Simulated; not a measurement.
Tc III, 41 electrons, occupied as [Kr] 4d(up 4, down 1) (spins set by hand, not the high-spin state). Method: scalar-relativistic Kohn-Sham, PBE, spin-polarised, spherical densities, finite nucleus; Fermi nuclear charge, rms radius 4.4112 fm; computed with a radial shooting solver on a logarithmic mesh with Libxc functionals.

Radial electron density D(r) = 4 pi r^2 rho(r):

```
   r/bohr * D(r) (the largest magnitude, 67.4, reaches the edge; | marks zero)
 0.001172 |*
 0.001343 |*
 0.001538 | *
 0.001763 | *
 0.002003 |  *
 0.002295 |  *
 0.002629 |   *
 0.003012 |    *
 0.003451 |     *
 0.003954 |       *
  0.00453 |         *
 0.005149 |           *
 0.005899 |             *
 0.006758 |                *
 0.007743 |                   *
 0.008871 |                       *
  0.01016 |                          *
  0.01164 |                              *
  0.01323 |                                  *
  0.01516 |                                     *
  0.01737 |                                        *
   0.0199 |                                          *
   0.0228 |                                           *
  0.02612 |                                           *
  0.02993 |                                          *
  0.03401 |                                        *
  0.03897 |                                      *
  0.04464 |                                     *
  0.05115 |                                     *
   0.0586 |                                       *
  0.06714 |                                          *
  0.07692 |                                               *
  0.08742 |                                                   *
   0.1002 |                                                      *
   0.1147 |                                                      *
   0.1315 |                                                  *
   0.1506 |                                            *
   0.1726 |                                      *
   0.1977 |                                  *
   0.2247 |                                  *
   0.2574 |                                     *
   0.2949 |                                        *
   0.3379 |                                          *
   0.3871 |                                       *
   0.4435 |                               *
   0.5081 |                       *
   0.5775 |                *
   0.6617 |           *
    0.758 |         *
   0.8685 |         *
    0.995 |         *
     1.14 |         *
    1.306 |       *
    1.484 |     *
    1.701 |   *
    1.948 |  *
    2.232 | *
    2.557 |*
     2.93 *
    3.357 *
    3.815 *
    4.371 *
    5.008 *
    5.737 *
```

D(r) has 4 maxima, at r = 0.0241, 0.107, 0.330, 0.979 bohr, and minima at 0.0484, 0.212, 0.795 bohr, inside which lie 2.03, 11.10, 29.21 electrons.

Timing: the calculation behind this took 0.15 s of wall time on one thread (processor not recorded).
